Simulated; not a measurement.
Abstraction of Cl: SnH3Cl + C3H7 → SnH3 + C3H7Cl

Species: SnH3Cl `[Cl][SnH3]`, singlet; C3H7 (methylethyl) `C[CH]C`, doublet; SnH3 `[SnH3]`, doublet; C3H7Cl (2-chloropropane) `CC(C)Cl`, singlet. A radical takes Cl: the energy is the difference in strength between the Sn–Cl bond broken and the C–Cl bond made.

Shapes, held fixed at every level: PBE0-D4/def2-TZVP. Programs: an electronic-structure code. The zero-point and thermal change to 298 K, harmonic and unscaled (PBE0-D4/def2-TZVP), is +5.9 kJ/mol.

| level | kind | ΔH(298 K) (kJ/mol) | less CCSD(T)/def2-TZVPP |
| --- | --- | --- | --- |
| HF/def2-SVP | Hartree–Fock | +71.4 | +41.7 |
| r2SCAN-D4/def2-TZVPP | meta-GGA | +46.4 | +16.7 |
| PBE0-D4/def2-TZVPP | global hybrid | +37.3 | +7.6 |
| MP2/def2-SVP | perturbation theory | +18.4 | -11.3 |
| CCSD/def2-SVP | coupled cluster or CI | +29.0 | -0.7 |
| CCSD/def2-TZVPP | coupled cluster or CI | +35.3 | +5.6 |
| CCSD(T)/def2-TZVPP | coupled cluster or CI | +29.7 | 0.0 |

The highest level, CCSD(T)/def2-TZVPP, gives ΔH(298 K) = +29.7 kJ/mol; the levels span +18.4 to +71.4. The column of differences is taken from that level and isn't an error. No measured value is set beside it here. Open shells run unrestricted unless RO is named. For atoms past krypton def2 sets carry core potentials with scalar relativity. Correlated rows may include outer-core shells of Sn, which these sets cover unevenly.

Cost: 20 timed runs behind this (inputs of 4 to 11 atoms) took 0.65 s to 6.8 min of wall time each (median 4.8 s), on 2 threads of Arm Neoverse V1 (where recorded). For example: PBE0-D4/def2-TZVPP single point (4 runs), 1.1 to 4.1 s each; CCSD(T)/def2-TZVPP single point (4 runs), 5.5 s to 6.8 min each. The times give a sense of scale, and aren't a controlled comparison. Some hosts were shared, and the program was a development build.
